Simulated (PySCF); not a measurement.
## Heavy-atom effects in In(PMe2H)F3, C₂H₇F₃InP

Bonds: In1-P2 2.604 Å, In1-F12 2.000 Å, In1-F13 1.958 Å, In1-F14 1.956 Å, P2-C3 1.819 Å, P2-C4 1.819 Å. P2 carries H5; C3 carries H6, H7, H8; C4 carries H9, H10, H11.

Level of theory for the GIAO shieldings: PBE0/pcSseg-1 (x2c-TZVPall-2c with s functions decontracted on In, pcSseg-1 with s functions decontracted on P), isolated molecule, Gaussian nuclear model, structure from PBE0-D3(BJ)/def2-SVP (PySCF 2.14 with density-fitted X2C routines).

Equivalent atoms are averaged.

Isotropic shieldings, scalar-relativistic X2C:
```tsv
atoms	σ (ppm)
In1	3407
P2	412.0
F12/F13/F14	384.6
C3/C4	177.2
H5	26.80
H6/H7/H8/H9/H10/H11	29.47
```

**Question.** What does spin–orbit coupling add to each value?

**Answer.** 
```json
{"atoms": "In1", "place against the nearest atom past Zn": "itself", "spin change": "+827", "σ, full (ppm)": "4234"}
{"atoms": "P2", "place against the nearest atom past Zn": "bonded", "spin change": "+11.7", "σ, full (ppm)": "423.7"}
{"atoms": "F12/F13/F14", "place against the nearest atom past Zn": "bonded", "spin change": "+1.7", "σ, full (ppm)": "386.2"}
{"atoms": "C3/C4", "place against the nearest atom past Zn": "2 bonds away", "spin change": "+0.9", "σ, full (ppm)": "178.1"}
{"atoms": "H5", "place against the nearest atom past Zn": "2 bonds away", "spin change": "+0.05", "σ, full (ppm)": "26.85"}
{"atoms": "H6/H7/H8/H9/H10/H11", "place against the nearest atom past Zn": "3 bonds away", "spin change": "-0.01", "σ, full (ppm)": "29.46"}
```

Spin change: spin–orbit X2C less spin-free X2C; at a heavy nucleus it also holds the spin-dependent field terms, which shield all compounds of the element alike (a few ppm at F already). Among H and C the largest spin change is at C3/C4 (2 bonds away): shielded by 0.9 ppm, so its chemical shift falls against a spin-free estimate.

**Question.** How much does spin–orbit coupling lower the total energy, and what happens to the HOMO–LUMO gap?

**Answer.** With screened-nuclear spin–orbit coupling the energy falls by 19.7 eV, nearly all of it in the cores of the heavy atoms; the gap stays at 7.21 eV.

Of two timed runs behind this (inputs of 14 atoms), the shorter took 93 s of wall time and the longer 4.6 min, on one thread of Arm Neoverse V1. The hosts were shared with other jobs, which can slow a run.
